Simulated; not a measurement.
Results of a calculation; reference values are marked as such.
Q: The mean radii <r> (bohr) of the occupied orbitals of an atom or ion are listed with their occupations. Level of theory: non-relativistic Kohn-Sham, PBEsol, spin-polarised, spherical densities, point nucleus (a radial shooting solver on a logarithmic mesh with Libxc functionals).

orbital  occ.      <r>
1s down     1  0.01662
1s up       1  0.01662
2s up       1  0.06960
2s down     1  0.06960
2p up       3  0.05869
2p down     3  0.05869
3s up       1   0.1735
3s down     1   0.1735
3p up       3   0.1645
3p down     3   0.1645
3d up       5   0.1426
3d down     5   0.1426
4s up       1   0.3712
4s down     1   0.3712
4p up       3   0.3709
4p down     3   0.3709
4d up       5   0.3677
4d down     5   0.3677
4f up       7   0.3561
4f down     7   0.3561
5s up       1   0.7714
5s down     1   0.7705
5p up       3   0.8060
5p down     3   0.8050
5d up       5   0.9023
5d down     5   0.9008
6s up       1    1.718
6s down     1    1.723
6p up       3    1.935
6p down     3    1.944
5f up       2    1.370
6d up       1    2.966
7s up       1    4.646
7s down     1    4.822

Name the element and its charge. Open shells, if any, are filled with parallel spins first.

A: Z = 91, protactinium, charge 0: Pa in [Rn] 5f2 6d1 7s2. The 1s radius gives Z: for a bare nucleus <r> = 1.5/Z, 0.01648 bohr for Z = 91, and screening makes it slightly larger (0.01662 here). The occupations add up to 91, and the charge is Z minus that.

Cost: the run behind this took 0.36 s of wall time on one thread (processor not recorded).
